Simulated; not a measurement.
Results of a calculation; reference values are marked as such.
Species: Ti. Configuration: [Ar] 3d3 4s1 (not the ground configuration).

Level of theory: scalar-relativistic Kohn-Sham, r2SCAN, spin-unpolarised, spherical densities, finite nucleus; meta-GGA in the generalised Kohn-Sham scheme; Fermi nuclear charge, rms radius 3.5921 fm (a radial shooting solver on a logarithmic mesh with Libxc functionals).

Energy parts (eV):
part                      energy
total                 -23229.959
kinetic                23425.632
electron-nucleus      -55283.225
Hartree                 9776.064
exchange-correlation   -1148.431

Orbitals (lengths in bohr, moments of r in powers of bohr):
orbital,occ.,eigenvalue (eV),<r^2>,<r>
1s,2,-4886.003,0.006517,0.06960
2s,2,-540.8196,0.1241,0.3239
2p,6,-445.6838,0.1034,0.2895
3s,2,-61.6790,1.186,1.014
3p,6,-37.0118,1.425,1.099
4s,1,-3.7082,16.65,3.796
3d,3,-1.7576,5.640,1.955

The highest occupied level is 3d at -1.758 eV. The density falls to 0.001 e/bohr^3 at r = 4.73 bohr. Summed over all electrons, <r^2> = 45.38 bohr^2, which gives a Langevin (diamagnetic) susceptibility term of -35.9 x 10^-6 cm^3/mol.

Cost: the run behind this needed 0.11 s of wall time on one thread (processor not recorded).
